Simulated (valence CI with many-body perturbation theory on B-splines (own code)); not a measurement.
The numbers below are computed, except where a source is named.
## Ladder of approximations for Fm⁸⁷⁺

Level of theory: valence CI with perturbative core correlation (CI+MBPT): three valence electrons over a frozen Dirac-Fock core [Ne], a basis of 11 s, 11 p, 9 d, 7 f, 5 g, 2 h, 1 i functions for each j, with the one-electron correlation potential Σ1, the two-electron term Σ2, the three-electron term Σ3, Breit, model QED; selected CI, second order for the rest (own B-spline code, finite nucleus).

The last digits are not significant, and no measured levels were compared; by estimate large intervals hold to a few tenths of a per cent, small ones and those within an open d or f shell to about a per cent.

Each rung adds one term. CI alone is the Dirac-Coulomb CI over the frozen core; QED comes last and gives the full result, which names the levels. Energies are above (3s^2 3p1/2) J=1/2 on the same rung, in × 10³ cm⁻¹.

Levels are named by their leading jj configuration (3d3/2^4 stands for four electrons in 3d with j = 3/2), which in mixed levels can hold well under half, so a name can repeat and another be missing. Letters in brackets count levels of one name in rising energy.

```
                     Level  CI alone
        (3s 3p1/2^2) J=1/2    2268.3
        (3s^2 3p3/2) J=3/2     13229
(3s 3p1/2 3p3/2) J=3/2 [a]     15106
    (3s 3p1/2 3p3/2) J=5/2     15352
(3s 3p1/2 3p3/2) J=3/2 [b]     15527
    (3s 3p1/2 3p3/2) J=1/2     15698
        (3s^2 3d3/2) J=3/2     16125
(3s 3p1/2 3d3/2) J=3/2 [a]     17611
    (3s 3p1/2 3d3/2) J=5/2     17880
     (3p1/2^2 3p3/2) J=3/2     17849
    (3s 3p1/2 3d3/2) J=1/2     18208
(3s 3p1/2 3d3/2) J=3/2 [b]     18375
        (3s^2 3d5/2) J=5/2     18632
     (3p1/2^2 3d3/2) J=3/2     20347
(3s 3p1/2 3d5/2) J=5/2 [a]     20550
    (3s 3p1/2 3d5/2) J=7/2     20765
```

Problem. What do these energies become with core correlation, Breit and QED?

Solution. (3s 3p1/2^2) J=1/2 2267.2 (-1.07); (3s^2 3p3/2) J=3/2 13092 (-137.04); (3s 3p1/2 3p3/2) J=3/2 [a] 14967 (-139.02); (3s 3p1/2 3p3/2) J=5/2 15193 (-158.75); (3s 3p1/2 3p3/2) J=3/2 [b] 15368 (-158.68); (3s 3p1/2 3p3/2) J=1/2 15554 (-144.79); (3s^2 3d3/2) J=3/2 15947 (-177.53); (3s 3p1/2 3d3/2) J=3/2 [a] 17434 (-177.37); (3s 3p1/2 3d3/2) J=5/2 17679 (-200.77); (3p1/2^2 3p3/2) J=3/2 17685 (-163.84); (3s 3p1/2 3d3/2) J=1/2 18025 (-182.84); (3s 3p1/2 3d3/2) J=3/2 [b] 18192 (-182.37); (3s^2 3d5/2) J=5/2 18403 (-228.43); (3p1/2^2 3d3/2) J=3/2 20162 (-185.63); (3s 3p1/2 3d5/2) J=5/2 [a] 20322 (-228.29); (3s 3p1/2 3d5/2) J=7/2 20512 (-252.61).

Problem. How does the ionisation energy move along the ladder, and which term matters most?

Solution. CI alone 14436, + Σ1 14437, + Σ2 14437, + Σ3 14437, + Breit 14405, + QED 14402 eV. The largest step is Breit, -32 eV. NIST lists 14400 ± 250 eV (theoretical).

The run behind this took 96 s (wall time) on one thread of Arm Neoverse V1. The host was shared with other jobs, which can slow a run.
